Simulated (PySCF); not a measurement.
# Frontier levels across methods

Species: C5H6N2.
SMILES with atom numbers: `[NH2:1][c:2]1[cH:3][cH:4][cH:5][n:6][cH:7]1` (hydrogens: H8, H9 on N1; H10 on C3; H11 on C4; H12 on C5; H13 on C7)

Structure used (PBE0-D3(BJ)/def2-SVP), in Å, numbered top down from 1:
```
atom  x, y, z in Å
N1     2.206   -0.289    0.016
C2     0.854   -0.035   -0.005
C3    -0.097   -1.039    0.232
C4    -1.448   -0.724    0.148
C5    -1.824    0.581   -0.168
N6    -0.931    1.542   -0.393
C7     0.356    1.247   -0.314
H8     2.818    0.510    0.115
H9     2.514   -1.104    0.529
H10    0.226   -2.055    0.475
H11   -2.206   -1.490    0.329
H12   -2.881    0.857   -0.240
H13    1.066    2.064   -0.506
```

Basis pcSseg-1 throughout (PySCF), one geometry. Geometry: PBE0-D3(BJ)/def2-SVP; no solvent, vibrations or thermal averaging.

Task: How do the orbital energies, the gap and the dipole change with the method?

Result: 
```tsv
method	kind	HOMO (eV)	LUMO (eV)	gap (eV)	μ (D)	SCF cycles
PBE	GGA	-5.19	-1.44	3.76	3.51	16
KT3	GGA	-5.20	-1.36	3.83	3.38	15
KT2	GGA	-5.21	-1.41	3.81	3.42	15
B97-2	global hybrid	-5.99	-0.59	5.40	3.45	13
PBE0	global hybrid	-6.22	-0.55	5.68	3.46	14
mPW1PW91	global hybrid	-6.25	-0.57	5.68	3.46	14
BHandHLYP	global hybrid	-7.07	0.51	7.57	3.40	13
wB97X-D	range-separated hybrid	-7.98	1.18	9.16	3.43	14
HF	Hartree–Fock	-8.23	3.08	11.31	3.32	12
```

The HOMO spans 3.04 eV, from PBE down to HF, and the gap runs from 3.76 eV (PBE) to 11.31 eV (HF). Over the methods PBE (0 %), KT3 (0 %), KT2 (0 %), B97-2 (21 %), PBE0 (25 %), mPW1PW91 (25 %), BHandHLYP (50 %), HF (100 %), a straight line through the gap against the share of exact exchange rises by 0.75 eV for each 10 % (correlation coefficient 1.000). The dipole ranges from 3.32 D (HF) to 3.51 D (PBE). This basis has no diffuse functions.

The vertical ΔSCF ionisation energy at CAM-B3LYP/def2-SVPD is 8.24 eV; −ε(HOMO) comes closest to it with HF (8.23 eV).

Timing: 10 timed runs behind this (inputs of 13 atoms) needed 5.7 to 85 s of wall time each (median 15 s), on one thread (processor not recorded). Among them: HF/pcSseg-1 NMR shielding, 5.7 s; B97-2/pcSseg-1 NMR shielding, 12 s; BHandHLYP/pcSseg-1 NMR shielding, 13 s; wB97X-D/pcSseg-1 NMR shielding, 18 s; KT3/pcSseg-1 NMR shielding, 22 s; TDDFT CAM-B3LYP/def2-SVPD, 85 s. This isn't a like-for-like benchmark.
